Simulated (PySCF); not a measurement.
Running PySCF for FrNa

Input:

```python
from pyscf import gto, dft

mol = gto.M(
    atom='Fr 0 0 0; Na 0 0 3.402',
    basis='cc-pvdz-dk',
    charge=0,
    spin=0,
    verbose=4,
)
mf = dft.RKS(mol, xc='mn15l')
mf = mf.sfx2c1e()
mf.kernel()
mf.analyze()
print('orbital energies (hartree):', mf.mo_energy[..., max(0, mol.nelec[1]-3):mol.nelec[0]+3].round(4))
```

```bash
$ OMP_NUM_THREADS=1 python input.py
```

The log (some set-up lines and the per-cycle HOMO/LUMO lines with their warnings removed):

```
PySCF version 2.14.0

[INPUT] Symbol           X                Y                Z      unit          X                Y                Z       unit  Magmom
[INPUT]  1 Fr     0.000000000000   0.000000000000   0.000000000000 AA    0.000000000000   0.000000000000   0.000000000000 Bohr   0.0
[INPUT]  2 Na     0.000000000000   0.000000000000   3.402000000000 AA    0.000000000000   0.000000000000   6.428848275770 Bohr   0.0

nuclear repulsion = 148.860255981905
number of shells = 14
number of NR pGTOs = 383
number of NR cGTOs = 79
basis = cc-pvdz-dk
ecp = {}

******** <class 'pyscf.x2c.sfx2c1e.sfX2C1eRKS'> ********
method = sfX2C1eRKS
initial guess = minao
damping factor = 0
level_shift factor = 0
DIIS = <class 'pyscf.scf.diis.CDIIS'>
SCF conv_tol = 1e-09
SCF max_cycles = 50
XC functionals = mn15l

grids dens level: 3

******** <class 'pyscf.x2c.sfx2c1e.SpinFreeX2CHelper'> ********
approx = 1e
xuncontract = 1
Initial guess from minao.
tot grids = 44344
init E= -24448.0564105026
cycle= 1 E= -24448.097836566  delta_E= -0.0414  |g|= 0.0387  |ddm|=  1.1
cycle= 2 E= -24448.0948354181  delta_E= 0.003  |g|= 0.0625  |ddm|= 0.914
cycle= 3 E= -24448.0981352424  delta_E= -0.0033  |g|= 0.025  |ddm|= 0.687
cycle= 4 E= -24448.0996578697  delta_E= -0.00152  |g|= 0.00355  |ddm|= 0.281
cycle= 5 E= -24448.0996793596  delta_E= -2.15e-05  |g|= 0.00207  |ddm|= 0.0954
cycle= 6 E= -24448.0996842428  delta_E= -4.88e-06  |g|= 0.000802  |ddm|= 0.0636
cycle= 7 E= -24448.099685446  delta_E= -1.2e-06  |g|= 7.01e-05  |ddm|= 0.0115
cycle= 8 E= -24448.0996854632  delta_E= -1.72e-08  |g|= 1.23e-05  |ddm|= 0.00314
cycle= 9 E= -24448.0996854637  delta_E= -4.47e-10  |g|= 1.67e-06  |ddm|= 0.000622
Extra cycle  E= -24448.0996854636  delta_E= 3.27e-11  |g|= 1.83e-06  |ddm|= 7.85e-05
converged SCF energy = -24448.0996854636
**** SCF Summaries ****
Total Energy =                      -24448.099685463621427
Nuclear Repulsion Energy =             148.860255981904800
One-electron Energy =               -33586.105004313641984
Two-electron Energy =                 8989.145062868115929
Two-electron Coulomb Energy =         9456.854062705275282
DFT Exchange-Correlation Energy =     -467.708999837160150
**** MO energy ****
[38 lines left out]
MO #39  energy= -2.20150746627612  occ= 2
MO #40  energy= -2.20095848995981  occ= 2
MO #41  energy= -2.20095303132934  occ= 2
MO #42  energy= -1.10539065060633  occ= 2
MO #43  energy= -1.10419606785321  occ= 2
MO #44  energy= -1.10419606784313  occ= 2
MO #45  energy= -1.08502104574474  occ= 2
MO #46  energy= -0.47220473631384  occ= 2
MO #47  energy= -0.469655542267366 occ= 2
MO #48  energy= -0.469655542190584 occ= 2
MO #49  energy= -0.111525777529982 occ= 2
MO #50  energy= -0.0750652391108675 occ= 0
MO #51  energy= -0.0489379170110573 occ= 0
MO #52  energy= -0.0489379169878526 occ= 0
[27 lines left out]
 ** Mulliken pop on meta-lowdin orthogonal AOs  **
 ** Mulliken pop  **
pop of  0 Fr 1s           2.00000
pop of  0 Fr 2s           2.00000
pop of  0 Fr 3s           2.00000
pop of  0 Fr 4s           2.00000
pop of  0 Fr 5s           2.00000
pop of  0 Fr 6s           1.99985
pop of  0 Fr 7s           1.03028
pop of  0 Fr 8s           0.00351
pop of  0 Fr 2px          2.00000
pop of  0 Fr 2py          2.00000
pop of  0 Fr 2pz          2.00000
pop of  0 Fr 3px          2.00000
[67 lines left out]
 ** Mulliken atomic charges  **
charge of    0Fr =     -0.03790
charge of    1Na =      0.03790
Dipole moment(X, Y, Z, Debye): -0.00000, -0.00000, -0.76017
orbital energies (hartree): [-0.4697 -0.4697 -0.1115 -0.0751 -0.0489 -0.0489]
```

In short: E(SCF) = -24448.099685 Eh, 9 cycles, μz(SCF) = -0.76 D.

It ran on Arm Neoverse V1 (1 thread, shared host) in 37 s, peak memory 0.31 GiB.

Stability towards an unrestricted solution was not tested. The bond length is a typed value, not an optimised one.
